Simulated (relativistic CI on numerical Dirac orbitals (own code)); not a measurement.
Hyperfine structure of Ac79+, mass number 227

Computed by Dirac-Coulomb-Breit CI, KLI orbitals optimised for each configuration, model QED (radiative potential, 1s self-energy scaled to tabulated hydrogen-like ionisation energies), unscaled Slater integrals (own radial code, finite nucleus).

Configuration list (outside the closed core 1s2): 2s²2p⁶, 2s²2p⁵3s, 2s²2p⁵3p, 2s²2p⁵3d, 2s2p⁶3s, 2s2p⁶3p, 2s2p⁶3d, 2s²2p⁵4s, 2s²2p⁵4p, 2s²2p⁵4d, 2s²2p⁵4f, 2s²2p⁴3s², 2s²2p⁴3s3p, 2s²2p⁴3s3d, 2s²2p⁴3p², 2s2p⁶4s. Levels of other configurations are missing.

Nuclear spin I = 3/2, μ = 1.1 μN, Q = 1.74 b (tables of Stone and Pyykkö). The electronic factors are computed for point nuclear moments, without core polarisation or the Bohr-Weisskopf and QED corrections.

| Level | E (10³ cm⁻¹) | A (GHz) | B (GHz) |
| --- | --- | --- | --- |
| 2s²2p⁵3s ³P°2 | 97214 | 3834 | -5350 |
| 2s²2p⁵3s ¹P°1 | 97305 | -1635 | -2650 |
| 2s²2p⁵3p ³D2 | 98856 | 1875 | -5340 |
| 2s²2p⁵3p ³D3 | 106309 | 710.8 | -3710 |
| 2s²2p⁵3p ¹P1 | 106318 | 714.8 | 1460 |
| 2s²2p⁵3p ³P2 | 106450 | 711 | -1.73 |
| 2s²2p⁵3d ³F°3 | 108023 | 638.6 | -5070 |
| 2s²2p⁵3d ³P°1 | 108040 | 623.2 | 1980 |

Levels with J = 0, under 50 % of one LS term, or S terms without an open s electron are left out. Small factors come from cancelling terms and can be off by tens of per cent or more.

At this charge energies of transitions that change n are usually good to better than 1 %, and those within a shell (Δn = 0) to a few per cent.

(1) Give the hyperfine levels of 2s²2p⁵3s ³P°2 relative to its centre of gravity.

Results:

(1) With K = F(F + 1) − I(I + 1) − J(J + 1), E = AK/2 + B[¾K(K + 1) − I(I + 1)J(J + 1)]/[2I(2I − 1)J(2J − 1)]: F = 1/2: -21930, F = 3/2: -11500, F = 5/2: 1428, F = 7/2: 10160 GHz.

LS names give the leading component of a level, which can be under half, so a name can repeat, a term be missing and a line seem to break the LS rules.

The run behind this needed 1.1 s of wall time on one thread (processor not recorded).
